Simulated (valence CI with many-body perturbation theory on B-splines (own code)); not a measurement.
## Level structure of Cn¹⁰⁶⁺

Level of theory: configuration interaction combined with many-body perturbation theory (CI+MBPT): four valence electrons over a frozen Dirac-Fock core [He], a basis of 9 s, 9 p, 8 d, 6 f, 3 g, 1 h functions for each j, with the one-electron correlation potential Σ1, the two-electron term Σ2, the three-electron term Σ3, Breit, model QED; selected CI, second order for the rest, scaled by the run's own slope (own B-spline code, finite nucleus).

The last digits are not significant, and no measured levels were compared; by estimate large intervals hold to a few tenths of a per cent, small ones and those within an open d or f shell to about a per cent. The start configuration was taken from a lighter ion of the sequence.

Levels 1 to 39 of 39, with energies above the lowest level, (2s^2 2p1/2^2) J=0. "Leading %" is the weight of the configuration and term that name the level; weights of strongly mixed levels are sums over their largest components and can fall short, so below about 35 % the name and the second component can differ from the true leading terms, or belong to a minority configuration. In the jj column 3d3/2^4 stands for four electrons in 3d with j = 3/2. Lifetimes count E1, E2, E3, M1 and M2 decay at the calculated energies, and are blank where another channel may lead or the interval is too uncertain; long ones can be off by a factor of two.

```csv
No.,Configuration,Term,J,E (× 10³ cm⁻¹),Leading %,g,Lifetime,Second component,Leading jj
1,2s2.2p2,3P,0,0.00,67,,,33 % 2s2.2p2 1S,2s^2 2p1/2^2 (100 %)
2,2s2.2p2,3P,1,90507,100,1.428,141 fs,,2s^2 2p1/2 2p3/2 (100 %)
3,2s2.2p2,1D,2,90577,66,1.067,3.85 ps,34 % 2s2.2p2 3P,2s^2 2p1/2 2p3/2 (100 %)
4,2s.2p3,3P°,2,94881,50,1.408,7.89 ps,23 % 2s.2p3 5S°,2s 2p1/2^2 2p3/2 (100 %)
5,2s.2p3,1P°,1,96225,33,1.088,799 as,28 % 2s.2p3 3D°,2s 2p1/2^2 2p3/2 (100 %)
6,2s2.2p2,3P,2,182160,66,1.245,40.1 fs,33 % 2s2.2p2 1D,2s^2 2p3/2^2 (99 %)
7,2s2.2p2,1S,0,183130,66,,39.0 fs,33 % 2s2.2p2 3P,2s^2 2p3/2^2 (99 %)
8,2s.2p3,5S°,2,185280,51,1.501,3.15 fs,45 % 2s.2p3 3D°,2s 2p1/2 2p3/2^2 (100 %)
9,2s.2p3,3D°,3,185560,100,1.229,3.34 fs,,2s 2p1/2 2p3/2^2 (100 %)
10,2s.2p3,3P°,0,186860,100,,1.04 fs,,2s 2p1/2 2p3/2^2 (100 %)
11,2s.2p3,1D°,2,187120,74,0.984,531 as,22 % 2s.2p3 3D°,2s 2p1/2 2p3/2^2 (100 %)
12,2s.2p3,3S°,1,187150,50,1.264,547 as,41 % 2s.2p3 3D°,2s 2p1/2 2p3/2^2 (100 %)
13,2s.2p3,3P°,1,187180,61,1.203,937 as,31 % 2s.2p3 1P°,2s 2p1/2 2p3/2^2 (100 %)
14,2p4,3P,2,191780,66,1.248,543 as,33 % 2p4 1D,2p1/2^2 2p3/2^2 (99 %)
15,2p4,1S,0,192760,66,,525 as,33 % 2p4 3P,2p1/2^2 2p3/2^2 (99 %)
16,2s2.2p.3s,3P°,0,246150,100,,447 as,,2s^2 2p1/2 3s (100 %)
17,2s2.2p.3s,3P°,1,246160,67,1.235,393 as,33 % 2s2.2p.3s 1P°,2s^2 2p1/2 3s (100 %)
18,2s2.2p.3p,3D,1,247280,74,0.566,27.7 fs,22 % 2s2.2p.3p 1P,2s^2 2p1/2 3p1/2 (100 %)
19,2s2.2p.3p,3P,0,248270,66,,11.8 fs,32 % 2s2.2p.3p 1S,2s^2 2p1/2 3p1/2 (98 %)
20,2s.2p2.3s,5P,1,250300,38,1.913,445 as,33 % 2s.2p2.3s 3S,2s 2p1/2^2 3s (100 %)
21,2s.2p2.3s,3P,0,251040,66,,470 as,32 % 2s.2p2.3s 1S,2s 2p1/2^2 3s (98 %)
22,2s.2p2.3p,3P°,1,251610,33,1.244,253 as,19 % 2s.2p2.3p 5D°,2s 2p1/2^2 3p1/2 (100 %)
23,2s.2p2.3p,3P°,0,251690,55,,22.6 fs,38 % 2s.2p2.3p 5D°,2s 2p1/2^2 3p1/2 (100 %)
24,2s2.2p.3p,3D,2,274430,50,1.103,5.25 fs,33 % 2s2.2p.3p 1D,2s^2 2p1/2 3p3/2 (100 %)
25,2s2.2p.3p,3P,1,274460,50,1.488,5.60 fs,30 % 2s2.2p.3p 3S,2s^2 2p1/2 3p3/2 (100 %)
26,2s2.2p.3d,3F°,2,275300,75,0.701,645 as,20 % 2s2.2p.3d 1D°,2s^2 2p1/2 3d3/2 (100 %)
27,2s2.2p.3d,3D°,1,275520,50,0.820,70.4 as,33 % 2s2.2p.3d 1P°,2s^2 2p1/2 3d3/2 (100 %)
28,2s.2p3,3P°,2,277990,50,1.395,1.06 fs,22 % 2s.2p3 5S°,2s 2p3/2^3 (100 %)
29,2s.2p2.3p,3P°,2,278590,38,1.441,5.03 fs,17 % 2s.2p2.3p 5P°,2s 2p1/2^2 3p3/2 (100 %)
30,2s.2p2.3p,3D°,1,278730,28,1.148,659 as,22 % 2s.2p2.3p 1P°,2s 2p1/2^2 3p3/2 (100 %)
31,2s.2p3,1P°,1,279330,34,1.096,444 as,27 % 2s.2p3 3D°,2s 2p3/2^3 (100 %)
32,2s.2p2.3d,3D,1,279500,49,0.481,672 as,32 % 2s.2p2.3d 5F,2s 2p1/2^2 3d3/2 (100 %)
33,2s.2p2.3d,3D,2,279500,30,1.044,583 as,16 % 2s.2p2.3d 3F,2s 2p1/2^2 3d3/2 (100 %)
34,2s2.2p.3d,3F°,3,280840,45,1.058,118 as,33 % 2s2.2p.3d 1F°,2s^2 2p1/2 3d5/2 (100 %)
35,2s2.2p.3d,3P°,2,280840,48,1.272,117 as,35 % 2s2.2p.3d 3D°,2s^2 2p1/2 3d5/2 (100 %)
36,2p4,3P,1,283040,100,1.428,353 as,,2p1/2 2p3/2^3 (100 %)
37,2p4,1D,2,283100,67,1.065,357 as,33 % 2p4 3P,2p1/2 2p3/2^3 (100 %)
38,2s.2p2.3d,3D,3,284900,40,1.284,118 as,15 % 2s.2p2.3d 5D,2s 2p1/2^2 3d5/2 (100 %)
39,2s.2p2.3d,3D,2,285090,27,1.043,116 as,23 % 2s.2p2.3d 3F,2s 2p1/2^2 3d5/2 (100 %)
```

Where two levels of one J and parity lie close, their mixing, g and order are uncertain.

The ionisation energy to 2s2.2p 2P°_1/2 of the next ion comes out as 52472 eV. All 39 levels together are meant to be complete up to 290500 × 10³ cm⁻¹.

The calculation behind this needed 14 s (wall time) on one thread of Intel Xeon Platinum 8559C (Emerald Rapids). The host was shared with other jobs, which can slow a run.
